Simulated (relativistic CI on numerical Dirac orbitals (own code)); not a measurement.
## Cf XXI: q coefficients and field-shift factors

Computed by Dirac-Coulomb-Breit CI, separate exchange-only KLI orbitals for each configuration, derivatives by finite differences, unscaled Slater integrals, QED left out (own radial code, finite nucleus).

CI space (outside the closed core [Kr] 4d10 4f14 5s2): 5p6.5d10, 5p6.5d9.5f, 5p6.5d9.6s, 5p6.5d9.6p, 5p5.5d10.5f. Double excitations out of closed p, d and f shells are left out; levels of such configurations are missing from the list, as are those of other unlisted configurations, and high levels can miss mixing partners.

With x = (α/α₀)² − 1 an excitation energy changes as ω = ω₀ + qx; K = 2q/ω₀ is the relative enhancement. Terms are leading LS components, so labels can repeat. The field-shift factor is F = δν/δ⟨r²⟩ for the transition from the lowest level.

Lowest level 5p6.5d10 1S_0.

```tsv
Level	ω₀ (cm⁻¹)	q (cm⁻¹)	F (GHz/fm²)
5p6.5d9.6s 3D_3	969902	-566800	2200
5p6.5d9.6s 1D_2	978574	-560400	2180
5p6.5d9.5f 3P°_0	1061305	-15150	83
5p6.5d9.5f 3P°_1	1073602	-11180	84.7
5p6.5d9.6s 3D_1	1086798	-450100	2220
5p6.5d9.6s 3D_2	1092788	-446500	2200
5p6.5d9.5f 3D°_2	1095052	-10360	87.7
5p6.5d9.5f 3H°_5	1096984	-15310	84.8
5p6.5d9.5f 3H°_6	1109519	2718	90.8
5p6.5d9.5f 3F°_3	1110736	-16090	87.2
5p6.5d9.5f 3G°_4	1115154	-14750	85.7
5p6.5d9.5f 1D°_2	1116172	-1011	90.1
5p6.5d9.5f 3F°_4	1132663	2657	91.9
```

At this charge energies of transitions that change n are usually good to better than 1 %, and those within a shell (Δn = 0) to a few per cent.

(1) Which transition from the lowest level has the largest |K|?

Answers

(1) 5p6.5d9.6s 3D_3 at 969902 cm⁻¹, K = -1.17.
